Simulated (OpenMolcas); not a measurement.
## Multiconfigurational calculation on Pa3+

Pa3+ with its 8 nearest fluoride ions at 2.44 Å, on the Ca site of CaF2 (a = 5.46294 Å, distance in the model lattice 2.366 Å). The rest of the host is ab initio model potentials to 7.6 Å and point charges beyond; the distance is set by hand and nothing relaxes, and no local charge compensation is placed. Ligand basis ANO-RCC-VDZP.

Input, with the lattice sites abridged:

```
&GATEWAY
Basis set
Pa.ANO-RCC-VDZP.
Pa1 0.0 0.0 0.0 Angstrom
End of basis
Basis set
F.ANO-RCC-VDZP.
L1 1.408735 1.408735 1.408735 Angstrom
L2 1.408735 1.408735 -1.408735 Angstrom
L3 1.408735 -1.408735 1.408735 Angstrom
L4 1.408735 -1.408735 -1.408735 Angstrom
End of basis
Basis set
Ca.EMB-AIMP.Pascual.0s.0s.ECP.CaF2.
PseudoCharge
* 21 symmetry-unique lattice sites within 7.6 angstrom
End of basis
Basis set
F.EMB-AIMP.Pascual.0s.0s.ECP.CaF2.
PseudoCharge
* 40 symmetry-unique lattice sites within 7.6 angstrom
End of basis
Symmetry
XYZ
AngMom=0.0 0.0 0.0
AMFI
RICD
XField
1348 Angstrom 0
* Evjen-weighted lattice charges
&SEWARD
&RASSCF
FileOrb=start.orb
Symmetry=1
Spin=3
nActEl=2 0 0
Inactive=41 42
Ras2=0 7
CIRoot=21 21 1
SDav=21
CIMx=300
Iter=150 100
PrWF=0.3
OrbListing=Nothing
MaxOrb=0
LevShft=1.0
>>> COPY $Project.JobIph JOB001
&RASSCF
FileOrb=start.orb
Symmetry=1
Spin=1
nActEl=2 0 0
Inactive=41 42
Ras2=0 7
CIRoot=28 28 1
SDav=28
CIMx=300
Iter=150 100
PrWF=0.3
OrbListing=Nothing
MaxOrb=0
CIOnly
LevShft=1.0
>>> COPY $Project.JobIph JOB002
&RASSI
NrOfJobIphs=2 21 28
1 2 3 4 5 6 7 8 9 10 11 12 13 14 15 16 17 18 19 20 21
1 2 3 4 5 6 7 8 9 10 11 12 13 14 15 16 17 18 19 20 21 22 23 24 25 26 27
28
IphNames
JOB001
JOB002
EJob
SpinOrbit
DIPRint=1.0
SOCoupling=1000.0
Subsets=2
Property=9
'ANGMOM' 1 'ANGMOM' 2 'ANGMOM' 3 'MLTPL  1' 1 'MLTPL  1' 2 'MLTPL  1' 3
'AMFI' 1 'AMFI' 2 'AMFI' 3
SOProperty=3
'ANGMOM' 1 'ANGMOM' 2 'ANGMOM' 3
```

Launched by
```bash
OMP_NUM_THREADS=1 MOLCAS_MEM=2457 MOLCAS_PROJECT=a pymolcas a.inp > a.log  # once for each step of the input, in one work folder
```

A driver script runs the steps one by one and writes start.orb anew before each from the orbitals found so far, so a CI-only block uses the converged orbitals of the first block.

Output, cut to the results:

```
--- SEWARD ---
Basis set label: PA.ANO-RCC...8S7P5D3F1G.

      Electronic valence basis set:
      ------------------
      Associated Effective Charge  91.000000 au
      Associated Actual Charge     91.000000 au
      Nuclear Model: Point charge

      Shell  nPrim  nBasis  Cartesian Spherical Contaminant
         s      27       8        X
         p      24       7        X
         d      18       5                 X
         f      14       3                 X
         g       6       1                 X
                  Relativistic Douglas-Kroll-Hess integrals:
                    - DKH order of Hamiltonian: 2
                    - DKH order of Properties : 0
                  Atomic mean-field integrals
--- RASSCF ---
Wave function specifications:
      -----------------------------

      Number of closed shell electrons         166
      Number of electrons in active shells       2
      Max number of holes in RAS1 space          0
      Max nr of electrons in RAS3 space          0
      Number of inactive orbitals               83
      Number of active orbitals                  7
      Number of secondary orbitals             106
      Spin quantum number                      1.0
      State symmetry                             1
Orbital specifications:
      -----------------------

      Symmetry species                           1   2
                                                ag  au
      Frozen orbitals                            0   0
      Inactive orbitals                         41  42
      Active orbitals                            0   7
      RAS1 orbitals                              0   0
      RAS2 orbitals                              0   7
      RAS3 orbitals                              0   0
      Secondary orbitals                        57  49
      Deleted orbitals                           0   0
      Number of basis functions                 98  98
      Number of CSFs                            21
      Number of root(s) required                21
      Iter CI   SX   CI       RASSCF       Energy    max ROT     max BLB   max BLB  Level Ln srch  Step   QN
          iter iter root      energy       change     param      element    value   shift minimum  type update
 Nr of preliminary CI iterations:   1
      Total energies have been shifted. Add               -27000.00 au
        1   1    9    0  -975.41142925    0.00E+00  -4.08E-02   23  63 1 -2.91E-01*  0.64   0.00    SX    NO
        2   1    9    0  -976.09896608   -6.88E-01*  1.94E-02   36  51 1 -4.91E-02*  0.72   0.00    SX    NO
        3   1    9    0  -976.16415922   -6.52E-02*  1.22E-02   36  51 1 -2.30E-02*  0.75   0.00    SX    NO
        4   1    9    0  -976.18040188   -1.62E-02*  7.77E-03   36  51 1 -1.21E-02*  0.76   0.00    SX    NO
        5   1    8    0  -976.18510156   -4.70E-03*  8.70E-03   35  51 1  6.94E-03*  0.76   2.21    LS   YES
        6   1    8    0  -976.18711375   -2.01E-03* -2.76E-03   21  58 2 -2.78E-03*  0.77   1.08    QN   YES
        7   1    8    0  -976.18725818   -1.44E-04* -1.95E-03   22  46 2 -9.68E-04*  0.77   1.72    LS   YES
        8   1    7    0  -976.18728879   -3.06E-05*  3.55E-04   21  61 2 -1.34E-03*  0.77   1.02    QN   YES
        9   1    7    0  -976.18730829   -1.95E-05*  2.24E-04   22  59 2  4.16E-04*  0.77   1.39    QN   YES
       10   1    6    0  -976.18731214   -3.84E-06* -7.72E-05   22  59 2  1.76E-04*  0.77   1.21    QN   YES
       11   1    5    0  -976.18731259   -4.54E-07* -2.86E-05   20  60 2  8.14E-05   0.77   1.30    QN   YES
       12   1    5    0  -976.18731265   -5.74E-08*  2.38E-05   20  60 2  1.92E-05   0.77   1.25    QN   YES
       13   1    5    0  -976.18731265   -6.39E-09   1.57E-05   22  59 2 -6.83E-06   0.77   1.31    QN   YES
      Convergence after 13 iterations
       14   1    5    0  -976.18731266   -1.02E-09   1.57E-05   21  61 2 -3.27E-06   0.77   1.31    QN   YES
      Natural orbitals and occupation numbers for root  1
      sym 2:   0.574273   0.000000   0.574273   0.001723   0.424004   0.001723   0.424004
      Natural orbitals and occupation numbers for root  2
      sym 2:   0.012407   0.000000   0.012407   0.597398   0.390195   0.597398   0.390195
      Natural orbitals and occupation numbers for root  3
      sym 2:   0.000394  -0.000000   0.569672   0.429934   0.000394   0.569672   0.429934
::    RASSCF root number  1 Total energy: -27976.21274544
::    RASSCF root number  2 Total energy: -27976.21274544
...
--- RASSI ---
SPIN-FREE ENERGIES:
  (Shifted by EMIN (a.u.) =     -27976.2127454421)

 SF State       Relative EMIN(au)   Rel lowest level(eV)    D:o, cm**(-1)

     1             0.0000000000        0.0000000000              0.0000
     2             0.0000000000        0.0000000000              0.0000
     3             0.0000000000        0.0000000000              0.0000
     4             0.0002283362        0.0062133456             50.1140
     5             0.0002283362        0.0062133456             50.1140
     6             0.0062431127        0.1698837515           1370.2049
     7             0.0062431127        0.1698837515           1370.2049
     8             0.0062431127        0.1698837515           1370.2049
     9             0.0095903020        0.2609654126           2104.8280
    10             0.0095903020        0.2609654126           2104.8280
    11             0.0095903020        0.2609654126           2104.8280
    12             0.0150883150        0.4105739662           3311.5024
    22             0.0201785814        0.5490871712           4428.6867
    23             0.0201785814        0.5490871712           4428.6867
    24             0.0258971358        0.7046969648           5683.7643
    25             0.0258971358        0.7046969648           5683.7643
    26             0.0258971358        0.7046969648           5683.7643
    27             0.0275622511        0.7500070599           6049.2149
    28             0.0275622511        0.7500070599           6049.2149
    29             0.0275622511        0.7500070599           6049.2149
    13             0.0293593153        0.7989076697           6443.6249
    14             0.0293593153        0.7989076697           6443.6249
    15             0.0293593153        0.7989076697           6443.6249
    16             0.0344376372        0.9370958476           7558.1877
    17             0.0344376372        0.9370958476           7558.1877
...
```

Spin-orbit levels above the lowest (labels of O, the rotations of Oh):

| E (cm-1) | Degeneracy | Label | 2S+1 | J | |mJ| (%) |
| --- | --- | --- | --- | --- | --- |
| 0.0 | 3 | T2 | 3 | 4.03 | 3 (58) |
| 1230 | 3 | T1 | 3 | 4.08 | 1 (53) |
| 1253 | 1 | A1 | 3 | 4.06 | 0 (57) |
| 1291 | 2 | E | 3 (87 %) | 3.95 | 2 (50) |
| 4660 | 2 | E | 3 | 4.59 | 2 (50) |
| 4956 | 3 | T2 | 3 | 3.54 | 1 (51) |
| 5075 | 3 | T1 | 3 | 4.91 | 3 (45) |
| 5882 | 3 | T1 | 3 | 4.97 | 5 (30) |
| 6766 | 3 | T2 | 3 | 4.24 | 1 (35) |
| 7273 | 2 | E | 3 (79 %) | 3.10 | 2 (49) |
| 8443 | 3 | T2 | 3 (84 %) | 4.74 | 3 (35) |
| 8471 | 1 | A2 | 3 | 4.00 | 2 (92) |
| 8698 | 3 | T1 | 3 (82 %) | 5.10 | 1 (30) |
| 8713 | 3 | T2 | 3 (81 %) | 4.75 | 1 (32) |
| 8993 | 2 | E | 3 (74 %) | 4.53 | 2 (40) |
| 9006 | 1 | A1 | 3 | 5.75 | 4 (80) |
| 10669 | 3 | T1 | 3 (59 %) | 4.60 | 1 (43) |
| 10702 | 1 | A1 | 3 (58 %) | 4.37 | 0 (51) |
| 10707 | 3 | T2 | 3 | 4.44 | 1 (33) |
| 11253 | 2 | E | 3 (64 %) | 5.20 | 0 (33) |

Without dynamic correlation the ligand-field splitting of an f shell can come out too small, at times by half. No measured value stands beside these numbers; the geometry was set by hand and not optimised.

The RASSCF and RASSI steps took 36 s on 1 thread of Arm Neoverse V2 (shared host); the integral step is not counted.
